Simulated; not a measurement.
Species: Th II. Configuration: [Rn] 5f1 7s2 (not the ground configuration). Calculated with a radial shooting solver on a logarithmic mesh with Libxc functionals: Dirac Kohn-Sham, PBEsol, spin-unpolarised, spherical densities, finite nucleus; open shells fill j = l - 1/2 first; Fermi nuclear charge, rms radius 5.7848 fm.

Spin-orbit splittings of the eigenvalues, e(l+1/2) - e(l-1/2), with zeta = 2 splitting/(2l+1) and mean radii in bohr:

| shell | occ. | splitting (eV) | zeta (eV) | <r> j=l-1/2 | <r> j=l+1/2 |
|---|---|---|---|---|---|
| 2p | 6 | 3431 | 2287 | 0.04747 | 0.05742 |
| 3p | 6 | 785.7 | 523.8 | 0.1431 | 0.1610 |
| 3d | 10 | 161.3 | 64.53 | 0.1390 | 0.1444 |
| 4p | 6 | 202.6 | 135.0 | 0.3304 | 0.3665 |
| 4d | 10 | 37.48 | 14.99 | 0.3644 | 0.3754 |
| 4f | 14 | 9.555 | 2.730 | 0.3677 | 0.3732 |
| 5p | 6 | 46.42 | 30.95 | 0.7292 | 0.8090 |
| 5d | 10 | 6.787 | 2.715 | 0.9172 | 0.9462 |
| 5f | 1 | 0.5926 | 0.1693 | 1.660 | 1.715 |
| 6p | 6 | 7.569 | 5.046 | 1.740 | 1.969 |

The calculation behind this took 0.2 s on one thread of Intel Xeon Platinum 8375C. The host was shared with other jobs, which can slow a run.
